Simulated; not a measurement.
Reactions of C$_{5}$H$_{12}$AlCl, SMILES `CC(C)(C)[CH2][AlH][Cl]`.

Program: an electronic-structure code. Geometries: PBE0-D4/def2-TZVP. ΔE: electronic, gas phase. CCSD(T)/CBS adds triple-zeta CCSD(T) − MP2 to the extrapolated MP2 energy (def2 sets, frozen cores). This one scheme is used for every species. Functionals use def2-TZVPP. B3LYP here is the variant with VWN-RPA as its local correlation; programs differ in this. For Ga outer-core shells are correlated without core-valence functions, which leaves a few kJ/mol of doubt a bond. Scalar relativity is left out up to krypton. One conformer a species, not always the lowest. Close contacts that the SMILES don't draw, and that count in the energies: Al···Cl 2.46 Å in `Cl[CH2][AlH][Cl]`.

```
                                                                                        reaction  PBE0-D4 (eV)  B3LYP-D4 (eV)  CCSD/CBS(def2) (eV)
                                `CC(C)(C)[CH2][AlH][Cl]` + CH₃OH → `C[O][AlH][Cl]` + `CC(C)(C)C`         -1.47          -1.60                -1.59
                             `CC(C)(C)[CH2][AlH][Cl]` + `CCN` → `CCNC(C)(C)C` + `[CH3][AlH][Cl]`          0.14           0.10                 0.13
                                 `CC(C)(C)[CH2][AlH][Cl]` + CH₄ → `[CH3][AlH][Cl]` + `CC(C)(C)C`         -0.06          -0.07                -0.10
                                  `CC(C)(C)[CH2][AlH][Cl]` + HCl → `Cl[CH2][AlH][Cl]` + `CC(C)C`          0.17           0.13                 0.20
`CC(C)(C)[CH2][AlH][Cl]` + `[OH][Ga]([Cl])[Cl]` → `CC(C)(C)[O][Ga]([Cl])[Cl]` + `[CH3][AlH][Cl]`          0.12           0.02                 0.12
                                    `CC(C)(C)[CH2][AlH][Cl]` + H₂O → `CC(C)(C)CO` + `[AlH2][Cl]`          0.81           0.76                 0.82
```

**Question.** Give the CCSD(T)/CBS values in the same order. (An estimate is asked.)

**Answer.** The program gave: -1.55, 0.13, -0.07, 0.22, 0.12, 0.85 eV.

Largest T1 diagnostic: 0.012, for `[OH][Ga]([Cl])[Cl]`.

Wall-clock times of runs on species here (2 to 22 atoms): PBE0-D4/def2-TZVPP single point (16 runs), 0.2 to 15 s each on 2 to 4 threads, plus one NVIDIA H100 GPU for 5 of the runs; PBE0-D4/def2-TZVP vibrational analysis (11 runs), 0.8 s to 2.8 min each on 2 to 4 threads. They ran on various AMD EPYC, Arm Neoverse and Intel Xeon processors (where recorded). Some hosts and some GPUs were shared, and the program was a development build.
